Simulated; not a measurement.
A set of 12 reactions (ligand exchange), with CCSD(T)/CBS values in kJ/mol:

| reaction | ΔE |
| --- | --- |
| `[SiH3]B[SiH2][SiH3]` + `N=C=C(O)F` → `OC(F)=C=N[SiH3]` + `[SiH3]B[SiH3]` | -34.4 |
| `O[SiH2]O[SiH2]F` + `CN[SiH2]O` → `CN([SiH2]O)[SiH2]O` + `O[SiH2]F` | 57.3 |
| `C=C[Si](O)(O)[SiH3]` + `NB[SeH]` → `NB[Se][SiH3]` + `C=C[SiH](O)O` | -69.0 |
| `[SiH3]C#C[O][GeH3]` + `C[SeH]` → `C[Se][GeH3]` + `OC#C[SiH3]` | -15.4 |
| `[SiH3]C1O[SiH2]O1` + `[OH][Sc]([F])[F]` → `[F][Sc]([F])[O][SiH3]` + `C1O[SiH2]O1` | -134.9 |
| `C[NH][Hf]([F])([F])[F]` + `CCNC` → `CC[N](C)[Hf]([F])([F])[F]` + CH₃NH₂ | -1.7 |
| `[OH][AlH][CH2]Br` + `BO` → `B[O][AlH][OH]` + `CBr` | -131.7 |
| `B[CH](B)[AlH2]` + `C/C=C/N` → `C/C=C\[NH][AlH2]` + `BCB` | -27.5 |
| `BBC(C)=O` + `N=C([SiH3])S` → `BSC(=N)[SiH3]` + `BC(C)=O` | -101.9 |
| `ClBC[O][GeH3]` + `OCC(F)(F)F` → `FC(F)(F)COBCl` + `C[O][GeH3]` | -133.7 |
| `CB(C)[SiH3]` + `O[SiH3]` → `CB(C)O[SiH3]` + SiH₄ | -161.0 |
| `OBO[SiH2][SiH3]` + `[NH2][AlH2]` → `OB[NH][AlH2]` + `O[SiH2][SiH3]` | 38.9 |

Gas-phase electronic energies from the program, PBE0-D4/def2-TZVP geometries. CCSD(T)/CBS is the MP2 limit (def2-TZVPP, def2-QZVPP) plus CCSD(T) − MP2 in def2-TZVPP, frozen cores. This one scheme is used for every species. Double bonds are as drawn, so ΔE can hold a change between cis and trans. DFT in def2-TZVPP. def2 core potentials past Kr. For Br, Ge, Hf, Sc, Se outer-core shells are correlated without core-valence functions, which leaves a few kJ/mol of doubt a bond. Scalar relativity is left out up to krypton. One conformer a species, not always the lowest. Close contacts that the SMILES don't draw, and that count in the energies: Br···Al 2.72 Å in `[OH][AlH][CH2]Br`; H···Al 2.01 Å in `B[CH](B)[AlH2]`; O···B 1.75 Å in `BC(C)=O`.

Task: Give the mean, mean absolute and largest difference (level minus CCSD(T)/CBS, kJ/mol) for: PBE-D4, r2SCAN-D4, PBE0-D4, ωB97M-V, B2PLYP, r2SCAN, PBE0, HF/def2-TZVPP, CCSD/def2-TZVPP, CCSD(T)/def2-TZVPP, MP2/def2-QZVPP, SCS-MP2/def2-QZVPP, MP2/CBS(def2), CCSD/CBS(def2). (Best estimate.)

Result: the program gave:
```
             level  mean  mean absolute  largest
            PBE-D4   8.1           10.9     22.1
         r2SCAN-D4   3.4            3.9     10.2
           PBE0-D4   5.0            7.2     15.0
           ωB97M-V   0.4            2.4      6.4
            B2PLYP  -1.1            5.4     -9.9
            r2SCAN   3.5            3.8     10.3
              PBE0   5.2            6.6     12.6
     HF/def2-TZVPP  -5.5           20.4    -39.4
   CCSD/def2-TZVPP  -0.9            4.0     -8.9
CCSD(T)/def2-TZVPP  -0.4            2.2      5.6
    MP2/def2-QZVPP  -4.3            4.6    -13.1
SCS-MP2/def2-QZVPP  -4.1            6.3    -15.2
     MP2/CBS(def2)  -4.0            4.0    -12.2
    CCSD/CBS(def2)  -0.5            3.0      7.0
```

The largest T1 diagnostic in the set is 0.019, for `BBC(C)=O` (customary mark 0.02).

CCSD(T)/CBS is a level of theory with its own doubt, and the functionals carry their triple-zeta basis error, so these figures describe this set and don't rank the functionals.

Wall-clock times of runs on species here (5 to 16 atoms): PBE-D4/def2-TZVPP single point (48 runs), 0.6 to 14 s each on 2 to 4 threads, plus one NVIDIA H100 GPU for 4 of the runs; r2SCAN-D4/def2-TZVPP single point (48 runs), 1.2 to 9 s each on 2 to 4 threads, plus one NVIDIA H100 GPU for 4 of the runs; wB97M-V/def2-TZVPP single point (48 runs), 2.2 to 23 s each on 2 to 4 threads, plus one NVIDIA H100 GPU for 4 of the runs; MP2/def2-QZVPP single point (45 runs), 3.8 to 50 s each on 2 to 4 threads, plus one NVIDIA H100 GPU for 4 of the runs; CCSD(T)/def2-QZVPP single point (3 runs), 12 to 77 s each on 2 threads; PBE0-D4/def2-TZVP vibrational analysis (36 runs), 9 s to 5.7 min each on 2 to 4 threads, plus one NVIDIA H100 GPU for one of the runs. They ran on various AMD EPYC, Arm Neoverse and Intel Xeon processors (where recorded). Some hosts and some GPUs were shared, so the times are rough. The program was a development build.
